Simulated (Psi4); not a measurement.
Input for Psi4:
```
memory 2 GB

molecule {
0 2
C    -0.02205061   -0.68473402    0.84115130
C    -0.00826608    0.63490979    0.88350398
C     0.00201276   -0.84177276   -0.65304234
C     0.01874293    0.70825289   -0.63453241
H    -0.01290424    1.39550575    1.63691836
H    -0.88690102   -1.29361008   -1.08611356
H     0.89519009   -1.31321238   -1.05535354
H     0.92842902    1.14581919   -1.04347686
H    -0.86644785    1.16556213   -1.07445758
}

set {
  basis def2-sv(p)
  reference uhf
  stability_analysis follow
  scf_type pk
}

energy('scf')
print_variables()
```

Problem. Estimate the <S^2> that HF/def2-SV(P) in Psi4 returns for this input.

Solution. 0.948

Problem. Estimate the number of basis functions that HF/def2-SV(P) returns for this input.

Solution. 66

Problem. What nuclear repulsion energy does HF/def2-SV(P) give?

Solution. 106.5764 Eh

Problem. What is the computed dipole moment (HF/def2-SV(P))?

Solution. 1.02 D

These values belong to the state on which the SCF converged, which isn't shown to be the lowest.
